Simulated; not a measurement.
Reaction (ligand exchange at the Si–C bond): `BC[SiH2]Cl` + `O[SiH2]F` → `F[SiH2]O[SiH2]Cl` + `BC`

Isolated molecules relaxed with PBE0-D4/def2-TZVP; ΔE leaves out vibrations. CCSD(T)/CBS adds triple-zeta CCSD(T) − MP2 to the extrapolated MP2 energy (def2 sets, frozen cores). This one scheme is used for every species. Functionals use def2-TZVPP. Each species was taken in one conformer, which may not be the lowest.

(1) Is it downhill or uphill in electronic energy at CCSD(T)/CBS, and by how much? (Estimate.)

(2) What do these levels give: LDA (SPW92), r2SCAN-D4, B2PLYP, PBE, BHLYP, LC-ωPBE, HF/def2-SVP, HF/def2-TZVPP, CCSD/def2-TZVPP, CCSD(T)/def2-TZVPP, HF/CBS(def2), MP2/CBS(def2)? (An estimate is asked.)

Largest T1 diagnostic among the species: 0.011.

## Answers

(1) The program gave: Downhill: ΔE = -99.9 kJ/mol.

(2) Computed: LDA (SPW92) -83.9, r2SCAN-D4 -98.0, B2PLYP -103.9, PBE -85.2, BHLYP -111.8, LC-ωPBE -94.4, HF/def2-SVP -118.0, HF/def2-TZVPP -123.7, CCSD/def2-TZVPP -102.8, CCSD(T)/def2-TZVPP -99.2, HF/CBS(def2) -126.2, MP2/CBS(def2) -99.3 kJ/mol.

In def2-TZVPP, CCSD(T) changes the Hartree–Fock value by +24.5 kJ/mol (the triples alone add +3.7 kJ/mol) and MP2 changes it by +25.0 kJ/mol. From BLYP to BHLYP (50 % exact exchange), in def2-TZVPP and without D4, ΔE moves by −11.3 kJ/mol.

Wall-clock times of runs on species here (6 to 10 atoms): CCSD(T)/def2-SVP single point (4 runs), 0.81 to 6 s each; PBE0-D4/def2-TZVP vibrational analysis (4 runs), 38 s to 3.2 min each. They ran on 2 to 4 threads of Arm Neoverse N1 or Arm Neoverse V1 (where recorded). Some hosts were shared with other jobs. The program was a development build.
